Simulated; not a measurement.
Reactions of `CNBOCF`.

Computed with an electronic-structure code on PBE0-D4/def2-TZVP structures; ΔE is electronic, products minus reactants. CCSD(T)/CBS is the MP2 limit (def2-TZVPP, def2-QZVPP) plus CCSD(T) − MP2 in def2-TZVPP, frozen cores. This one scheme is used for every species, atoms too. DFT in def2-TZVPP. No spin–orbit coupling; open shells (•) take unrestricted orbitals. Spin–orbit coupling would lower the free atoms: a little for B, C, F, O. Elements past krypton have def2 core potentials. For Ge, In, Sn outer-core shells are correlated without core-valence functions, so the limit isn't a true one: a few kJ/mol of doubt a bond, and 10 to 20 or more in all where bonds break to atoms. Scalar relativity is left out up to krypton. Each species was taken in one conformer, which may not be the lowest.

| reaction | CCSD/CBS(def2) (kJ/mol) | MP2/CBS(def2) (kJ/mol) | PBE-D4 (kJ/mol) | CCSD(T)/CBS(def2) (kJ/mol) |
| --- | --- | --- | --- | --- |
| `CNBOCF` + `F[SiH2][SiH3]` → `FBOCF` + `CN[SiH2][SiH3]` | 59 | 59 | 55 | 59 |
| `CNBOCF` + `OB(O)F` → `COB(O)F` + `NBOCF` | 16 | 20 | 17 | 18 |
| `CNBOCF` + H–F → `FBOCF` + CH₃NH₂ | -23 | -16 | -19 | -19 |
| `CNBOCF` + HCl → `CNBCl` + `OCF` | 16 | 11 | 9 | 16 |
| `CNBOCF` → B• + 2 C• + F• + 7 H• + N• + O• | 5064 | 5244 | 5284 | 5140 |
| `CNBOCF` + `C=C(O)O` → `CNBO` + `C=C(O)OCF` | 4 | 2 | 5 | 4 |
| `CNBOCF` + H–F → `CNBF` + `OCF` | -26 | -21 | -30 | -23 |
| `CNBOCF` + `[OH][In]([OH])[O][SiH3]` → `C[O][In]([OH])[O][SiH3]` + `NBOCF` | 24 | 28 | 22 | 25 |
| `CNBOCF` + NH₃ → `NBOCF` + CH₃NH₂ | 4 | 6 | 5 | 6 |
| `CNBOCF` + `[GeH3][SnH3]` → `CN[BH][GeH3]` + `FC[O][SnH3]` | 133 | 132 | 131 | 130 |

Largest T1 diagnostic: 0.016, for `[OH][In]([OH])[O][SiH3]`.

Wall-clock times of runs on species here (2 to 13 atoms): PBE-D4/def2-TZVPP single point (22 runs), 0.2 to 9 s each; PBE0-D4/def2-TZVP vibrational analysis (17 runs), 1.2 s to 2.9 min each. They ran on 2 to 4 threads of various AMD EPYC, Arm Neoverse and Intel Xeon processors (where recorded). Some hosts were shared, so the times are rough. The program was a development build.
